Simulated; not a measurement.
```yaml
crystal:
  periodic: [false, false, false]
  atoms:
    - {symbol: Ru, position_ang: [1.370315, -0.307461, 0.455312]}
    - {symbol: C, position_ang: [0.619537, -1.846207, 1.232414]}
    - {symbol: O, position_ang: [0.160294, -2.800335, 1.709623]}
    - {symbol: C, position_ang: [3.203243, -0.654366, 0.840596]}
    - {symbol: O, position_ang: [4.307304, -0.874782, 1.122552]}
    - {symbol: C, position_ang: [0.973672, 0.804128, 1.918951]}
    - {symbol: O, position_ang: [0.733361, 1.494014, 2.821903]}
    - {symbol: Ru, position_ang: [-0.949103, 0.405182, -1.055866]}
    - {symbol: C, position_ang: [-2.002397, 0.932300, -2.552908]}
    - {symbol: O, position_ang: [-2.684770, 1.249965, -3.436364]}
    - {symbol: C, position_ang: [-1.994408, -1.040887, -0.463107]}
    - {symbol: O, position_ang: [-2.640340, -1.936163, -0.102174]}
    - {symbol: C, position_ang: [-1.634279, 1.611141, 0.213578]}
    - {symbol: O, position_ang: [-2.056845, 2.360997, 0.993415]}
    - {symbol: Te, position_ang: [1.478965, 1.616211, -1.507259]}
    - {symbol: Te, position_ang: [1.115442, -1.013715, -2.190687]}
basis:
  gaussian: {orbitals: def2-TZVP}
magnetization: {spin_polarized: true, initial_magnetization: 2}
hamiltonian: {xc: pbe0, dispersion: d4}
scf: {omitted_lower_state_checks: [starts]}
output: {orbitals: {seedname: orbitals}}
```

```sh
$ dft run in.yaml --threads 4 --pin off --events-out ev --progress --plain --max-ram 6963MiB
```

Question: Does this run fit into the memory that it is given?

Answer: No. It has 552 basis functions, and the program plans for 11 GiB where 7 GiB are given.

Time and hardware: the PBE0-D4/def2-TZVP single point behind this (16 atoms in its input) lasted 21 s of wall time on 4 threads of Arm Neoverse V1. The host was shared, and the program was a development build.
